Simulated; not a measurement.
```yaml
crystal:
  periodic: [false, false, false]
  atoms:
    - {symbol: Mo, position_ang: [0.606927, -0.295593, 2.003671]}
    - {symbol: O, position_ang: [-0.151557, -0.600961, 3.495583]}
    - {symbol: O, position_ang: [2.221688, 0.153943, 2.315922]}
    - {symbol: S, position_ang: [-1.795275, -0.262626, 0.714256]}
    - {symbol: C, position_ang: [-1.522312, 1.400794, 0.697674]}
    - {symbol: O, position_ang: [-2.439910, 2.208316, 0.183275]}
    - {symbol: C, position_ang: [-2.219426, 3.627503, 0.192485]}
    - {symbol: S, position_ang: [-0.025706, 2.016675, 1.340076]}
    - {symbol: H, position_ang: [-3.129673, 4.075214, -0.243250]}
    - {symbol: H, position_ang: [-2.069939, 3.990684, 1.229965]}
    - {symbol: H, position_ang: [-1.332292, 3.888413, -0.420164]}
    - {symbol: S, position_ang: [0.629908, -2.666468, 1.321223]}
    - {symbol: C, position_ang: [1.140196, -2.204729, -0.275334]}
    - {symbol: O, position_ang: [1.369954, -3.219203, -1.098290]}
    - {symbol: C, position_ang: [1.780662, -2.930772, -2.443956]}
    - {symbol: S, position_ang: [1.287731, -0.573433, -0.673448]}
    - {symbol: H, position_ang: [1.906394, -3.912090, -2.934058]}
    - {symbol: H, position_ang: [1.007036, -2.328730, -2.963125]}
    - {symbol: H, position_ang: [2.735605, -2.366927, -2.442485]}
basis:
  gaussian: {orbitals: def2-mTZVPP}
total_charge: 1
magnetization: {spin_polarized: false, initial_magnetization: 1}
hamiltonian: {xc: {name: HF}}
correlation: {method: rpa}
scf: {lower_state_search: off}
```

```sh
$ dft run in.yaml --threads 2 --pin off --events-out ev --progress --plain --max-ram 32768MiB --backend cuda --devices 0, --max-vram 18GiB
```

It prints (some lines left out):

```
Functional definition: HF
3196 factors; integrals over basis functions are off by at most 1.1e-3 eV
mean field evaluation 1: about -57450.2665 eV, gradient 9.3e1 eV
mean field evaluation 2: about -57450.2836 eV, gradient 9.3e1 eV
mean field evaluation 4: about -57466.6931 eV, gradient 2.1e1 eV
mean field evaluation 8: about -57468.1069 eV, gradient 2.3e0 eV
mean field evaluation 16: about -57468.4079 eV, gradient 7.5e-2 eV
mean field -57468.40829894 eV, -2111.9250514997 hartree, gradient 1.7e-6 eV, S^2 0.750000; 0 other end points of the search recorded, 0 dependent functions left out
28 core orbitals not correlated: weight in the atoms' cores, before any rotation towards them, 1.000 or more for the frozen orbitals, at most 0.000 for the correlated occupied ones
reference -57468.40829894 eV, -2111.9250514997 hartree; 42, 41 occupied and 273, 274 virtual orbitals, 3196 factors
Total energy: -57537.38558058 eV, -2114.4599198456 hartree
Checks for a lower state left out: stability, starts, cluster_reference, orbital_swaps, neighbouring_geometries, increment
```

Run time 8.5 s (2 threads of AMD EPYC 7R13 on a shared host and a share (18 GiB) of an NVIDIA H100 80GB HBM3), peak host memory 1.8 GiB.

In the def2 sets Mo takes a core potential; there is no spin–orbit coupling. Correlated methods freeze 28 core orbitals; core or outer-core shells of Mo are correlated, in sets that lack core-valence functions.

With spin_polarized false and unpaired electrons the run is restricted open-shell.
